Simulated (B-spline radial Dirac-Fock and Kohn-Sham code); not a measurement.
X-ray lines that fill the L3 vacancy in Bk⁷⁺

System: Bk⁷⁺ in the configuration 1s2 2s2 2p6 3s2 3p6 3d10 4s2 4p6 4d10 4f14 5s2 5p6 5d10 5f4 6s2 6p6.

The computed values come from a radial atomic solver: independent-particle radiative and Coulomb Auger rates from relativistic LDA hole-state orbitals, with Dirac-Fock energies.

```
 line  multipole  energy (eV)  rate (s⁻¹)  share (%)
L3-M1         E1      12878.6    3.39e+14       4.87
L3-M2         E2      13285.1    4.49e+12     0.0643
L3-M3         E2      14447.5    4.11e+12     0.0590
L3-M4         E1      15077.7    5.27e+14       7.56
L3-M5         E1      15303.3    4.62e+15       66.3
L3-N1         E1      17678.3    8.79e+13       1.26
L3-N4         E1      18474.3    1.08e+14       1.55
L3-N5         E1      18530.9    9.95e+14       14.3
L3-N6         E2      18921.3    1.71e+12     0.0246
L3-N7         E2      18936.2    9.40e+12      0.135
L3-O1         E1      19031.0    2.38e+13      0.342
L3-O4         E1      19306.3    2.31e+13      0.332
L3-O5         E1      19318.5    2.15e+14       3.08
L3-P1         E1      19395.0    5.83e+12     0.0836
```

The listed lines hold 100.0 % of the radiative rate. The radiative width is 4.59 eV in the length form and 4.66 eV in the velocity form; the two differ because the transition energies are not eigenvalue differences of the potential that gave the orbitals.
